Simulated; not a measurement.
```yaml
crystal:
  periodic: [false, false, false]
  atoms:
    - {symbol: Mo, position_ang: [0.385754, -0.925867, -0.314660]}
    - {symbol: Mo, position_ang: [-0.384648, 0.926127, 0.315199]}
    - {symbol: O, position_ang: [1.780802, 0.000176, -1.569908]}
    - {symbol: C, position_ang: [1.768765, 1.278348, -1.595219]}
    - {symbol: H, position_ang: [2.495348, 1.804425, -2.253344]}
    - {symbol: O, position_ang: [0.957985, 1.978230, -0.897148]}
    - {symbol: O, position_ang: [1.794995, -0.946988, 1.232252]}
    - {symbol: C, position_ang: [1.788034, 0.054349, 2.027099]}
    - {symbol: H, position_ang: [2.523900, 0.076783, 2.861251]}
    - {symbol: O, position_ang: [0.972133, 1.031044, 1.905008]}
    - {symbol: O, position_ang: [-0.957117, -1.977964, 0.897416]}
    - {symbol: C, position_ang: [-1.769424, -1.278127, 1.593736]}
    - {symbol: H, position_ang: [-2.498804, -1.804287, 2.248695]}
    - {symbol: O, position_ang: [-1.779941, 0.000085, 1.570168]}
    - {symbol: O, position_ang: [-0.971386, -1.031021, -1.904155]}
    - {symbol: C, position_ang: [-1.787714, -0.054662, -2.025806]}
    - {symbol: H, position_ang: [-2.524431, -0.077688, -2.859194]}
    - {symbol: O, position_ang: [-1.794260, 0.947007, -1.231399]}
basis:
  gaussian: {orbitals: def2-TZVP}
magnetization: {spin_polarized: true, initial_magnetization: 2}
hamiltonian: {xc: pbe0, dispersion: d4}
scf: {omitted_lower_state_checks: [starts]}
output: {orbitals: {seedname: orbitals}}
```

```sh
$ dft run in.yaml --threads 4 --pin off --events-out ev --progress --plain --max-ram 6963MiB
```

Task: Does this run fit into the memory that it is given?

Result: No. It has 476 basis functions, and the program plans for 8 GiB where 7 GiB are given.

Timing: the PBE0-D4/def2-TZVP single point behind this (18 atoms in its input) lasted 14 s of wall time on 4 threads of Arm Neoverse V1. The host was shared, and the program was a development build.
